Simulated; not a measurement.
## Cost against result

Saddle point of C2H10SeSi, singlet (C₂H₈Si (C[SiH2]C) + H₂Se → C₂H₈SeSi ([CH3][SiH]([CH3])[SeH]) + H₂; bonds formed: Si1–Se7, H2–H6; bonds broken: Si1–H2, H6–Se7), PBE0-D4/def2-TZVP structure:

Si1  (0.381, -0.099, -0.368)
H2  (1.885, 0.494, 0.300)
C3  (-0.367, -1.655, 0.322)
C4  (-0.552, 1.186, -1.331)
H5  (1.405, -0.620, -1.344)
H6  (1.312, 0.830, 0.900)
Se7  (-0.333, 1.274, 1.905)
H8  (-1.364, -1.468, 0.719)
H9  (0.254, -2.038, 1.135)
H10  (-0.397, -2.417, -0.463)
H11  (-0.036, 2.147, -1.266)
H12  (-0.591, 0.897, -2.385)
H13  (-1.560, 1.317, -0.936)
H14  (-0.037, 0.153, 2.809)
(Å)

Barriers are electronic and count from the start structure reached by relaxing down the imaginary mode.

Basis: as named in each row; cores frozen in the correlated methods. Filled d shells of the heavier atoms are correlated. The def2 sets are not built for correlating such inner shells, so the correlated values are less sure here. B3LYP uses VWN-RPA correlation. Extrapolation: Hartree–Fock as exp(−7.88 √X), correlation as X^−2.97.

Times are rough, for one single point on 8 threads of a shared host (Intel Xeon 6975P-C).

The estimate by CCSD(T) at an estimated basis limit (MP2 extrapolated from triple and quadruple zeta, plus CCSD(T) − MP2 in triple zeta) is 1.938 eV.

| method | basis | time (s) | barrier (eV) | method less estimate |
| --- | --- | --- | --- | --- |
| HF | STO-3G | under 1 | 4.747 | 2.809 |
| PBE-D4 | STO-3G | under 1 | 3.159 | 1.221 |
| SPW92 | def2-SVP | under 1 | 1.406 | -0.532 |
| PBE-D4 | def2-SVP | under 1 | 1.656 | -0.282 |
| B3LYP-D4 | 6-31G | under 1 | 2.305 | 0.367 |
| PBE0-D4 | def2-SVP | under 1 | 1.841 | -0.097 |
| SPW92 | def2-TZVPP | under 1 | 1.320 | -0.619 |
| PBE-D4 | def2-TZVPP | under 1 | 1.558 | -0.380 |
| BLYP-D4 | def2-TZVPP | under 1 | 1.760 | -0.178 |
| B3LYP-D4 | def2-TZVPP | 1 | 1.895 | -0.043 |
| BHLYP-D4 | def2-TZVPP | 1 | 2.095 | 0.157 |
| PBE0-D4 | def2-TZVPP | 1 | 1.732 | -0.206 |
| r2SCAN-D4 | def2-TZVPP | 2 | 1.691 | -0.248 |
| CAM-B3LYP-D4 | def2-TZVPP | 2 | 2.048 | 0.110 |
| wB97M-V | def2-SVP | 2 | 2.046 | 0.107 |
| r2SCAN0-D4 | def2-TZVPP | 2 | 1.805 | -0.133 |
| CCSD(T) | def2-SVP | 2 | 2.352 | 0.414 |
| RPA on PBE | def2-TZVPP | 2 | 2.108 | 0.170 |
| B2PLYP | def2-TZVPP | 2 | 2.008 | 0.069 |
| PBE-QIDH | def2-TZVPP | 2 | 1.891 | -0.047 |
| B97M-V | def2-TZVPP | 3 | 1.900 | -0.038 |
| wB97X-V | def2-TZVPP | 3 | 2.035 | 0.096 |
| wB97M-V | def2-TZVPP | 3 | 1.945 | 0.007 |
| MP2 | def2-QZVPP | 12 | 1.870 | -0.068 |
| CCSD(T) | def2-TZVPP | 46 | 2.050 | 0.111 |

All methods are single points on the PBE0-D4 structures.

T1 diagnostic: at most 0.011.

Labels in which every atom is bracketed show which atoms are joined, not bond orders.
